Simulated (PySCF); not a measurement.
# CdAt at UHF

Level: UHF. Cd def2-SVP with ECP28, At def2-SVP with ECP60; scalar-relativistic core potentials (PySCF 2.14).

* state: ²Σ⁺ (doublet), unpaired electrons σ ↑
* bond length: 2.815 Å
* harmonic wavenumber: 152 cm⁻¹
* force constant: 1.01 mdyn/Å
* rotational constant Be: 0.02880 cm⁻¹
* anharmonicity ωexe: 0.426 cm⁻¹
* vibration–rotation constant αe: 8.92e-05 cm⁻¹
* well depth De to Cd + At: 81 kJ/mol
* dissociation energy D0: 80 kJ/mol
* bond order (Mayer): 0.86
* dipole moment (positive dipole means Cd(−)At(+)): -3.64 D

These are scalar-relativistic numbers at best; spin–orbit coupling would shift them, the dissociation energy most. Hartree–Fock leaves out correlation, which carries a large part of most bond energies and some tenths to 1 eV of ionisation energies. The state is the lowest determinant that a PBE0 search found; another state may lie lower at other levels.
